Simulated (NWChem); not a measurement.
```json
[
 {"": "A", "SMILES": "CC[SiH](F)F", "formula": "C2H6F2Si", "geometry optimised at": "PBE0/def2-SVP"},
 {"": "B", "SMILES": "FC[SiH2]CF", "formula": "C2H6F2Si", "geometry optimised at": "PBE0/def2-SVP"},
 {"": "C", "SMILES": "C[Si@H](F)CF", "formula": "C2H6F2Si", "geometry optimised at": "PBE0/def2-SVP"},
 {"": "D", "SMILES": "N#CCCO", "formula": "C3H5NO", "geometry optimised at": "B3LYP/6-31G* (spherical d)"}
]
```

Task: Rank by dipole moment, lowest first, as NWChem gives it at PBE0/def2-TZVP. Flexible species stand in one conformer each, which need not be the lowest.

Result: B (1.47 D), A (2.33 D), C (3.05 D), D (3.57 D)
